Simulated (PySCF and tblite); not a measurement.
Values are calculated unless marked as measured or tabulated.
System: C4H5BCl2S, numbered as in [CH3:1][C:2]#[C:3][CH2:4][S:5][B:6]([Cl:7])[Cl:8].

For the rotation about the B6–S5 bond (torsion Cl7–B6–S5–C4 from 2° to 178°, rising): electronic barrier 13.77 kcal/mol, zero-point change -0.37 kcal/mol, thermal and entropy terms at 350 K a further 0.67 kcal/mol (symmetry numbers apart). The minimum is C1, the saddle C1. The path came from a restrained scan, a climbing-image band and a saddle search at GFN2-xTB; energies are PBE0/pcSseg-1 + D3(BJ)//GFN2-xTB, thermal terms GFN2-xTB. Rates follow Eyring's equation with the number of equivalent paths and no tunnelling. Run with tblite and PySCF.

(1) How many equivalent paths lead out of the minimum?

(2) Work out the rate at 350 K.

Answers

(1) 2: the symmetry number of the minimum is 1, that of the saddle displaced along its mode 1, and since the end is the start again or its mirror image, the same path run backwards is a second way out.

(2) ΔG‡ = 14.07 kcal/mol; k_B T/h = 7.3×10¹² s⁻¹; exp(−ΔG‡/RT) = 1.6×10⁻⁹; times 2 gives k = 2.4×10⁴ s⁻¹. Wigner's tunnelling factor for the 67i cm⁻¹ mode would be 1.00.

Timing: the calculation behind this (13 atoms in its input) took 60 s (wall time) on one thread of Arm Neoverse V2, with a peak memory of 0.85 GiB. The host was shared, so the time is rough.
